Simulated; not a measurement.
All-electron atom: He II in 1s1 (the NIST ground configuration).

Method: scalar-relativistic Kohn-Sham, LDA (Slater exchange, Perdew-Wang correlation), spin-polarised, spherical densities, finite nucleus; open shells are filled with parallel spins first; Gaussian nuclear charge, rms radius 1.6755 fm; computed with a radial shooting solver on a logarithmic mesh with Libxc functionals.

Energy parts (hartree):
| part | energy |
|---|---|
| total | -1.94186 |
| kinetic | 1.92410 |
| electron-nucleus | -3.92301 |
| Hartree | 0.60951 |
| exchange-correlation | -0.55247 |

Orbitals (lengths in bohr, moments of r in powers of bohr; r(90%) holds 90 % of the orbital's charge):
orbital  occ.  eigenvalue (hartree)   <r^2>  <r^4>     <r>  r(90%)
1s up       1              -1.51052  0.7997  1.642  0.7715    1.38
2s up       0              -0.21338   16.21  465.7   3.700    5.77
2p up       0              -0.18487   13.68  388.9   3.323    5.50

The highest occupied level is 1s up at -41.103 eV. The spin density at the nucleus is 2.474 e/bohr^3 (1s 2.474). Spin moment in Bohr magnetons: 1. Summed over all electrons, <r^2> = 0.7997 bohr^2, which gives a Langevin (diamagnetic) susceptibility term of -0.633 x 10^-6 cm^3/mol. The electron density at the nucleus is 2.474 e/bohr^3 (large components only). For comparison, the ionisation energy in NIST's Atomic Spectra Database is 54.418 eV (theoretical). In exact Kohn-Sham theory the highest level is minus the ionisation energy, but local and semilocal functionals leave it too shallow, through self-interaction and a potential that decays too fast; potentials with the right tail come closer. The density falls to 0.001 e/bohr^3 at r = 2.01 bohr.

Run time: the calculation behind this took 0.03 s on one thread (processor not recorded).
